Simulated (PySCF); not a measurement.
Field gradients from PBE0/pcSseg-1 densities (PySCF, non-relativistic) at GFN2-xTB geometries, isolated species, one conformer each; χzz is the principal value of largest magnitude, with Q(35Cl) = −0.0817 b, Q(14N) = 0.02044 b, Q(17O) = −0.0256 b. GFN2-xTB bond lengths can be off by several hundredths of an ångström, more for odd bonds, and the gradients follow them. With a basis this small, the couplings can be 20 % off.

Question: Rank these 35Cl sites by the size of the quadrupole coupling, smallest first.
A. The silicon-bound chlorine of `Cl[SiH2]/C=C/CC1CC1`
B. The silicon-bound chlorine of `C=C(C)[Si]1(Cl)CCC1`
C. The alkyl chlorine of `C[C@@H](Cl)C[SiH2][SiH2][SiH2]F`
D. The chlorine on a fluorinated carbon of `C[SiH2][C@@H](F)Cl`
E. The alkyl chlorine of `C[C@@H]1[SiH2]CC[Si@@H]1CCl`

Answer: B (38.56 MHz), A (40.27 MHz), C (67.42 MHz), D (72.17 MHz), E (77.23 MHz).

Q: These 14N couplings (χzz in MHz, η) are listed in rising order: (-4.898, 0.36); (-4.450, 0.36); (-3.156, 0.56). Assign them to: the silicon-bound nitrogen of `C=CCN[SiH2]C=O`; the silicon-bound nitrogen of `C=C([SiH2]N)C(C)=O`; the amide nitrogen of `C=C(C)[SiH2]NC=O`.

A: -4.898 MHz, η 0.36: the silicon-bound nitrogen of `C=CCN[SiH2]C=O`; -4.450 MHz, η 0.36: the silicon-bound nitrogen of `C=C([SiH2]N)C(C)=O`; -3.156 MHz, η 0.56: the amide nitrogen of `C=C(C)[SiH2]NC=O`.

Question: Rank these 17O sites by the size of the quadrupole coupling, smallest first.
A. The ketone oxygen of `C=C([SiH2]N)C(C)=O`
B. The amide oxygen of `C=C(C)[SiH2]NC=O`
C. The carbonyl oxygen of `C=CCN[SiH2]C=O`

Answer: B (9.256 MHz), A (11.74 MHz), C (13.36 MHz).

All sites together:

```tsv
nucleus	site	Vzz (au)	η	χzz (MHz)
35Cl	the alkyl chlorine of C[C@@H]1[SiH2]CC[Si@@H]1CCl	4.023	0.02	-77.23
35Cl	the chlorine on a fluorinated carbon of C[SiH2][C@@H](F)Cl	3.760	0.09	-72.17
35Cl	the silicon-bound chlorine of C=C(C)[Si]1(Cl)CCC1	2.009	0.08	-38.56
35Cl	the alkyl chlorine of C[C@@H](Cl)C[SiH2][SiH2][SiH2]F	3.512	0.05	-67.42
35Cl	the silicon-bound chlorine of Cl[SiH2]/C=C/CC1CC1	2.098	0.06	-40.27
14N	the silicon-bound nitrogen of C=CCN[SiH2]C=O	-1.020	0.36	-4.898
14N	the silicon-bound nitrogen of C=C([SiH2]N)C(C)=O	-0.927	0.36	-4.450
14N	the amide nitrogen of C=C(C)[SiH2]NC=O	-0.657	0.56	-3.156
17O	the ketone oxygen of C=C([SiH2]N)C(C)=O	-1.951	0.46	11.74
17O	the carbonyl oxygen of C=CCN[SiH2]C=O	-2.222	0.68	13.36
17O	the amide oxygen of C=C(C)[SiH2]NC=O	-1.539	0.09	9.256
```

Cost: 8 timed runs behind this (PBE0/pcSseg-1 NMR shielding; inputs of 11 to 21 atoms) took 16 to 97 s of wall time each (median 44 s), on one thread of various Arm Neoverse and Intel Xeon processors. The hosts were shared with other jobs, which can slow a run.
